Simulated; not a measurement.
Isoelectronic series with 86 electrons, all held in the configuration [Rn], which need not be the ground one along the series. All-electron calculation, scalar-relativistic Kohn-Sham, PBEsol, spin-polarised, spherical densities, finite nucleus; Fermi nuclear charge, rms radius of each element as measured or else 0.836 A^(1/3) + 0.57 fm. Program: a radial shooting solver on a logarithmic mesh with Libxc functionals. Total energies (hartree) and orbital eigenvalues (eV):

| ion | E (hartree) | 6p | 6s | 5d |
|---|---|---|---|---|
| Rn | -23541.3416 | -7.7406 | -21.9075 | -46.2539 |
| Pa5+ | -27179.7613 | -70.0613 | -95.9163 | -147.6421 |
| Cm10+ | -31166.7466 | -160.5508 | -200.6437 | -286.3005 |
| Md15+ | -35528.1847 | -275.3619 | -333.1527 | -457.2535 |
| Sg20+ | -40296.3537 | -413.3698 | -493.4978 | -658.8556 |
| Rg25+ | -45512.2481 | -574.2047 | -682.8103 | -890.3564 |
| Lv30+ | -51229.5102 | -757.8401 | -903.0319 | -1151.387 |

Time and hardware: 7 timed runs behind this needed 0.44 to 0.6 s of wall time each (median 0.56 s), on one thread (processor not recorded).
